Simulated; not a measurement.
Reactions of C2H9AlSn, SMILES `[CH3][SnH]([CH3])[AlH2]`.

Computed with an electronic-structure code on PBE0-D4/def2-TZVP structures; ΔE is electronic, products minus reactants. CCSD(T)/CBS adds triple-zeta CCSD(T) − MP2 to the extrapolated MP2 energy (def2 sets, frozen cores). This one scheme is used for every species. Functionals use def2-TZVPP. B3LYP here is the variant with VWN-RPA as its local correlation; programs differ in this. def2 core potentials past Kr. For Sn outer-core shells are correlated without core-valence functions, which leaves a few kJ/mol of doubt a bond. One conformer a species, not always the lowest.

| reaction | B3LYP-D4 (kJ/mol) |
| --- | --- |
| `[CH3][SnH]([CH3])[AlH2]` + `SBS` → `[AlH2][S]BS` + `[CH3][SnH2][CH3]` | -67 |
| `[CH3][SnH]([CH3])[AlH2]` + `[NH2][SnH2][OH]` → `C[O][SnH2][NH2]` + `[CH3][SnH2][AlH2]` | 68 |
| `[CH3][SnH]([CH3])[AlH2]` + `O[SiH3]` → `O[SiH2][AlH2]` + `[CH3][SnH2][CH3]` | 44 |
| `[CH3][SnH]([CH3])[AlH2]` + `CC1([SiH3])BC1` → `[AlH2][C]1([SiH3])BC1` + `[CH3][SnH]([CH3])[CH3]` | -41 |
| `[CH3][SnH]([CH3])[AlH2]` + HCl → `[AlH2][Cl]` + `[CH3][SnH2][CH3]` | -132 |
| `[CH3][SnH]([CH3])[AlH2]` + `CCC(=O)O` → `CCC(=O)OC` + `[CH3][SnH2][AlH2]` | 60 |
| `[CH3][SnH]([CH3])[AlH2]` + NH₃ → `[NH2][AlH2]` + `[CH3][SnH2][CH3]` | -65 |
| `[CH3][SnH]([CH3])[AlH2]` + `COC` → `CO[CH2][AlH2]` + `[CH3][SnH2][CH3]` | 56 |
| `[CH3][SnH]([CH3])[AlH2]` + `CNB[SiH3]` → `CN(C)B[SiH3]` + `[CH3][SnH2][AlH2]` | 45 |
| `[CH3][SnH]([CH3])[AlH2]` + `BB` → `BBC` + `[CH3][SnH2][AlH2]` | -24 |

Task: Give the CCSD(T)/CBS values in the same order. (An estimate is asked.)

Result: The calculation gave: -67, 81, 49, -50, -130, 70, -60, 59, 52, -17 kJ/mol.

Largest T1 diagnostic: 0.014, for `SBS`.

Wall times of runs on species here (2 to 15 atoms): PBE0-D4/def2-TZVPP single point (24 runs), 0.2 to 7.5 s each on 2 to 4 threads; PBE0-D4/def2-TZVP vibrational analysis (20 runs), 1.5 s to 3.5 min each on 2 to 4 threads, plus one NVIDIA H100 GPU for one of the runs. They ran on various AMD EPYC, Arm Neoverse and Intel Xeon processors (where recorded). Some hosts and some GPUs were shared, and the program was a development build.
